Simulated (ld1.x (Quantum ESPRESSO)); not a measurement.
## Ar: PAW pseudisation with PW91, scalar-relativistic reference atom.

```
Element                 : argon
Generator               : ld1.x (Quantum ESPRESSO) 7.5
Type                    : PAW
Functional              : PW91
Relativity              : scalar-relativistic
Frozen core             : [He]
Valence charge          : 16
Reference configuration : 2s2 2p6 3s2 3p4.5 (charge +1.5)
Partial waves           : 2s (bound): rcut 0.55, rcutus 0.60 bohr; 3s (bound): rcut 0.55, rcutus 0.60 bohr; 2p (bound): rcut 0.55, rcutus 0.70 bohr; 3p (bound): rcut 0.55, rcutus 0.70 bohr
Local potential         : all-electron potential smoothed inside 0.55 bohr (lloc = -1)
Core correction         : a·sin(br)/r model core, default radius (ld1.x builds one for every PAW set, though the input has nlcc=.false.)
Augmentation charge     : PSQ, inside the norm-conserving radii
```

All-electron outer shells of the reference configuration (PW91, scalar-relativistic, ld1.x):

```json
{"shell": "2s", "level (eV)": "-318.82", "outermost node (bohr)": "0.12", "outermost maximum (bohr)": "0.34"}
{"shell": "2p", "level (eV)": "-251.91", "outermost node (bohr)": "–", "outermost maximum (bohr)": "0.28"}
{"shell": "3s", "level (eV)": "-43.52", "outermost node (bohr)": "0.51", "outermost maximum (bohr)": "1.16"}
{"shell": "3p", "level (eV)": "-28.68", "outermost node (bohr)": "0.49", "outermost maximum (bohr)": "1.25"}
```

Results:

```json
{"Cutoffs needed": "over 300 Ry and over 300 Ry (the cutoffs (Ry, on a coarse ladder) from which the occupation-weighted sum of valence levels, in a spherical-Bessel basis at the reference potential, stays within 10 and 1 mRy of its value at 400 Ry)", "Ghost test": "no extra level below or beside the all-electron valence levels (s, p, d, f tested) (spherical-Bessel basis up to 400 Ry, 20 bohr box)", "Largest excitation error": "+31 meV (all-electron minus pseudo) for 2s1 2p6 3s2 3p6, out of 7 test configurations", "Lowest eigenvalue of the overlap operator": "0.01 (s channel)", "Density cutoff estimated by the generator": "910 Ry"}
```

Generation and tests took about 1.6 s on one core of a shared server CPU.
